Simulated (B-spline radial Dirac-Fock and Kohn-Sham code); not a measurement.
Ionisation of each subshell: U³²⁺

System: the U³²⁺ ion in the configuration [Kr] 4d10 4f14; nuclear rms radius 5.8571 fm (A = 238).

Method: ΔSCF Dirac-Fock with Breit, self-energy and vacuum polarisation, finite nucleus, configuration average. Computed with a radial atomic solver. No correlation. Energies are counted from the vacuum level.

All terms are in eV, carry their sign (relaxation lowers the binding energy) and add up to the binding energy; ⟨r⟩ is the mean radius of the orbital in the initial state.

| subshell | −ε (Koopmans) | relaxation | Breit | QED | binding energy | ⟨r⟩ (bohr) |
| --- | --- | --- | --- | --- | --- | --- |
| K | 117421.9 | -86.83 | -478.91 | -256.24 | 116599.9 | 0.014 |
| L1 | 22896.4 | -46.14 | -59.70 | -42.48 | 22748.1 | 0.057 |
| L2 | 22091.1 | -51.71 | -98.72 | -3.39 | 21937.3 | 0.046 |
| L3 | 18255.4 | -45.89 | -52.89 | -5.60 | 18151.0 | 0.056 |
| M1 | 6552.9 | -20.69 | -12.24 | -10.08 | 6509.9 | 0.147 |
| M2 | 6188.1 | -22.15 | -20.41 | -1.16 | 6144.4 | 0.138 |
| M3 | 5292.1 | -19.12 | -10.36 | -1.56 | 5261.1 | 0.156 |
| M4 | 4718.4 | -22.48 | -9.27 | 0.62 | 4687.2 | 0.135 |
| M5 | 4537.5 | -21.47 | -6.28 | 0.17 | 4509.9 | 0.140 |
| N1 | 2372.2 | -4.59 | -3.25 | -2.77 | 2361.6 | 0.318 |
| N2 | 2206.6 | -4.75 | -5.26 | -0.30 | 2196.2 | 0.315 |
| N3 | 1964.8 | -3.63 | -2.51 | -0.42 | 1958.2 | 0.348 |
| N4 | 1699.6 | -3.94 | -2.00 | 0.14 | 1693.9 | 0.343 |
| N5 | 1654.1 | -3.59 | -1.25 | 0.03 | 1649.3 | 0.353 |
| N6 | 1306.8 | -4.34 | -0.55 | 0.12 | 1302.0 | 0.336 |
| N7 | 1294.8 | -4.14 | -0.21 | 0.08 | 1290.5 | 0.340 |

For the deepest level, K (1s), the Breit terms make up -0.411 % of the binding energy, QED -0.220 % and orbital relaxation -0.074 %.

Spin-orbit splittings: 2p 3786.3 eV, 3p 883.3 eV, 3d 177.3 eV, 4p 238.0 eV, 4d 44.55 eV, 4f 11.49 eV.

Going to the tabulated ground configuration of the next ion removes an electron from N7 (4f7/2), computed at 1290.5 eV. NIST lists 1210 ± 60 eV as the ionisation energy of this species (theoretical), -80.51 eV from the computed value.
